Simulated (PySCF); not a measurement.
**Computed structure and properties of ThS2**

System: ThS2 (singlet); start: displaced along the imaginary mode (C2v). Method: PySCF 2.14.0, RKS BP86, Th Stuttgart RSC 1997 with ECP60, S def2-SVP; non-relativistic Hamiltonian with scalar-relativistic core potentials where named; density fitting; no spin-orbit coupling.

Input of the relaxation:

```python
mol = gto.M(atom='''
Th     0.06889    -0.00041    -0.00000
S     -0.25000     0.00149     2.45895
S     -0.25000     0.00149    -2.45895''',
    basis={'Th': 'Stuttgart RSC 1997', 'S': 'def2-SVP'},
    ecp={'Th': 'Stuttgart RSC 1997'},
    charge=0, spin=0)
mf = dft.RKS(mol, xc='B88,P86')
mf.grids.atom_grid = (50, 194)  # f atoms: unpruned, at least (60, 302)
mf = mf.density_fit()  # fitting sets: Th AutoAux, S def2-universal-JKFIT
mf.conv_tol = 1e-08; mf.max_cycle = 55
mf.kernel(dm0)  # dm0: converged density of the start geometry
# quasi-Newton relaxation in Cartesian coordinates to a largest gradient under 0.00045 Eh/bohr, steps kept in the point group
```

Run from Python with OMP_NUM_THREADS=2; the lines above give its settings. Where DIIS fails, smearing, a level shift and second-order steps follow.
It took 48 s on 2 threads of Arm Neoverse V2 (shared host), from the converged density of the start.

Course of the relaxation:

```csv
step,energy above end (eV),largest force component within the symmetry (eV/Å)
0,0.6537,0.460
1,0.6064,0.477
2,0.3260,0.835
3,0.1129,0.952
4,0.0917,0.828
5,0.0050,0.196
6,0.0000,0.014
7,0.0001,0.063
8,0.0000,0.005
```

Relaxed geometry (C2v):

```xyz
3

Th    0.7719   -0.0046    0.0000
S    -0.6015    0.0036    1.9892
S    -0.6015    0.0036   -1.9892
```

```tsv
contact	Å
Th1–S2 (S)	2.417
Th1–S3 (S)	2.417
```

On the finer grid (75, 302):

The HOMO is -5.27 eV and the LUMO is -3.60 eV. The dipole about the centre of mass is 7.49 D, the set of Mulliken populations of Th1 outside the core potential is s 4.31, p 12.20, d 12.29, f 0.84 and the D3(BJ) dispersion energy (not in the energies) is -0.287 eV.

```json
{"atom": "Th1", "Mulliken (e)": "0.35", "Löwdin (e)": "-0.96", "spin (e)": "0.00"}
{"atom": "S2", "Mulliken (e)": "-0.18", "Löwdin (e)": "0.48", "spin (e)": "0.00"}
{"atom": "S3", "Mulliken (e)": "-0.18", "Löwdin (e)": "0.48", "spin (e)": "0.00"}
```

A rough frequency check found all modes real, so this is a minimum.

Rigid scan of S along the line from its metal:

distance to S2 (Å), energy (eV) and a bar:
```
     2.12      1.321 ##################
     2.22      0.514 #######
     2.32      0.113 ##
     2.42      0.000 
     2.52      0.086 #
     2.62      0.309 ####
     2.82      0.984 ##############
     3.12      2.184 ##############################
```

One start shape was tried, so this needn't be the lowest isomer.
